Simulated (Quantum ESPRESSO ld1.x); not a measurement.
All-electron atom: Np18+ in [Xe] 4f14 5d7. All-electron calculation, Dirac Kohn-Sham, LDA (Slater exchange, Perdew-Zunger correlation), spin-unpolarised, spherical densities, point nucleus; open shells are shared between the two j in proportion to 2j + 1. Program: ld1.x of Quantum ESPRESSO 7.5.

Unscreened Slater integrals over Kohn-Sham orbitals (eV). Large and small components are both included. Empty in this configuration: 6p1/2, 6p3/2, 6s1/2.

| integral | value |
|---|---|
| F0(6p3/2,6p3/2) | 18.592 |
| F2(6p3/2,6p3/2) | 10.109 |
| F0(6p3/2,6p1/2) | 19.239 |
| G2(6p3/2,6p1/2) | 9.8939 |
| F0(6p3/2,6s1/2) | 19.590 |
| G1(6p3/2,6s1/2) | 12.101 |
| F0(6p3/2,5d5/2) | 21.834 |
| F2(6p3/2,5d5/2) | 8.6376 |
| G1(6p3/2,5d5/2) | 2.4448 |
| G3(6p3/2,5d5/2) | 2.5312 |
| F0(6p3/2,5d3/2) | 21.952 |
| F2(6p3/2,5d3/2) | 8.5008 |
| G1(6p3/2,5d3/2) | 2.3241 |
| G3(6p3/2,5d3/2) | 2.4289 |
| F0(6p1/2,6p1/2) | 20.014 |
| F0(6p1/2,6s1/2) | 20.437 |
| G1(6p1/2,6s1/2) | 14.136 |
| F0(6p1/2,5d5/2) | 23.101 |
| G3(6p1/2,5d5/2) | 3.3644 |
| F0(6p1/2,5d3/2) | 23.236 |
| G1(6p1/2,5d3/2) | 3.2548 |
| F0(6s1/2,6s1/2) | 20.903 |
| F0(6s1/2,5d5/2) | 23.856 |
| G2(6s1/2,5d5/2) | 4.3121 |
| F0(6s1/2,5d3/2) | 24.002 |
| G2(6s1/2,5d3/2) | 3.9723 |
| F0(5d5/2,5d5/2) | 30.515 |
| F2(5d5/2,5d5/2) | 16.283 |
| F4(5d5/2,5d5/2) | 11.219 |
| F0(5d5/2,5d3/2) | 30.885 |
| F2(5d5/2,5d3/2) | 16.455 |
| G2(5d5/2,5d3/2) | 16.401 |
| G4(5d5/2,5d3/2) | 11.301 |
| F0(5d3/2,5d3/2) | 31.276 |
| F2(5d3/2,5d3/2) | 16.667 |

The run behind this took 1.2 s of wall time on one thread (processor not recorded).
